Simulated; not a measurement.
All-electron atom: Po2+ in [Xe] 4f14 5d10 6p2 5f2 (not the ground configuration).

Method: Dirac Kohn-Sham, B86b exchange with PBE correlation, spin-unpolarised, spherical densities, finite nucleus; open shells fill j = l - 1/2 first; Fermi nuclear charge, rms radius 5.5628 fm; computed with a radial shooting solver on a logarithmic mesh with Libxc functionals.

Energy parts (eV):
total: -605150.10
kinetic: 710074.42
electron-nucleus: -1534030.85
Hartree: 229898.26
exchange-correlation: -11091.93

Orbitals (lengths in bohr, moments of r in powers of bohr; <r^-3> diverges for s and p1/2):
| orbital | occ. | eigenvalue (eV) | <r^-3> | small-component weight |
|---|---|---|---|---|
| 1s1/2 | 2 | -93068.69 | - | 1.03e-01 |
| 2s1/2 | 2 | -16804.33 | - | 2.39e-02 |
| 2p1/2 | 2 | -16162.14 | - | 2.40e-02 |
| 2p3/2 | 4 | -13705.62 | 25480 | 2.10e-02 |
| 3s1/2 | 2 | -4097.545 | - | 8.09e-03 |
| 3p1/2 | 2 | -3805.059 | - | 8.04e-03 |
| 3p3/2 | 4 | -3253.148 | 6078 | 7.15e-03 |
| 3d3/2 | 4 | -2772.389 | 1070 | 7.04e-03 |
| 3d5/2 | 6 | -2655.834 | 863.7 | 6.81e-03 |
| 4s1/2 | 2 | -972.7437 | - | 2.82e-03 |
| 4p1/2 | 2 | -844.5865 | - | 2.72e-03 |
| 4p3/2 | 4 | -707.6739 | 1516 | 2.38e-03 |
| 4d3/2 | 4 | -498.8387 | 244.1 | 2.17e-03 |
| 4d5/2 | 6 | -473.2846 | 192.3 | 2.09e-03 |
| 4f5/2 | 6 | -201.7238 | 43.55 | 1.73e-03 |
| 5s1/2 | 2 | -196.7057 | - | 7.90e-04 |
| 4f7/2 | 8 | -195.7425 | 41.17 | 1.70e-03 |
| 5p1/2 | 2 | -151.5111 | - | 7.02e-04 |
| 5p3/2 | 4 | -124.3106 | 297.7 | 5.93e-04 |
| 5d3/2 | 4 | -60.2164 | 34.44 | 4.10e-04 |
| 5d5/2 | 6 | -56.6905 | 26.60 | 3.87e-04 |
| 6s1/2 | 0 | -38.9202 | - | 1.58e-04 |
| 6p1/2 | 2 | -27.9547 | - | 1.18e-04 |
| 6p3/2 | 0 | -24.2939 | 39.79 | 9.79e-05 |
| 6d3/2 | 0 | -12.2506 | 3.050 | 4.78e-05 |
| 6d5/2 | 0 | -11.9359 | 2.416 | 4.60e-05 |
| 5f5/2 | 2 | -7.7633 | 0.4840 | 4.32e-05 |
| 5f7/2 | 0 | -7.7054 | 0.4461 | 4.15e-05 |

The highest occupied level is 5f5/2 at -7.763 eV. The configuration is held as typed, so some empty levels lie below it. The density falls to 0.001 e/bohr^3 at r = 4.84 bohr.

Run time: the calculation behind this needed 0.27 s of wall time on one thread (processor not recorded).
